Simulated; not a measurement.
Series Mo(N)X3: PBE-D4/def2-SVP single points on relaxed structures, gas phase. Core potentials for Mo, no spin–orbit coupling. Binding counts from free atoms in the multiplicity of their measured ground term, without zero-point energy. Names give formal oxidation states. The structures are stationary points that may keep the symmetry of their start. Remarks come from the PBE and PBE0 runs and from stability tests at other levels; not every state was tested.

```tsv
species	atoms	state	geometry	HOMO (eV)	LUMO (eV)	gap (eV)	binding per atom (eV)	point group (within 0.1 Å)	remarks
MoNCl3	5	singlet	B3LYP-D4/def2-SVP	-7.87	-4.78	3.09	3.88	C3v	restricted SCF unstable in HF
MoNF3	5	singlet	PBE-D4/def2-SVP	-8.18	-4.09	4.09	4.80	C3v	restricted SCF unstable in HF
MoN(OH)3 (MoNO3H3)	8	singlet	B3LYP-D4/def2-SVP	-6.84	-2.17	4.67	4.41	C3v	restricted SCF unstable in HF
MoN(NH2)3 (MoN4H6)	11	singlet	PBE-D4/def2-SVP	-5.38	-1.37	4.00	3.91	C3v	restricted SCF unstable in HF
MoN(NMe2)3 (C6H18MoN4)	29	singlet	PBE-D4/def2-SVP	-4.60	-1.37	3.23	4.16	C3v	restricted SCF unstable in HF
```

The gap (eV) runs from 3.09 (MoNCl3) to 4.67 (MoN(OH)3).

Cost: 15 of the runs behind this (inputs of 5 to 29 atoms) needed 0.8 to 86 s of wall time each (median 3.9 s), on 2 to 4 threads of various AMD EPYC, Arm Neoverse and Intel Xeon processors, plus one NVIDIA H100 GPU for 3 of the runs. The hosts and some GPUs were shared, and the program was a development build.
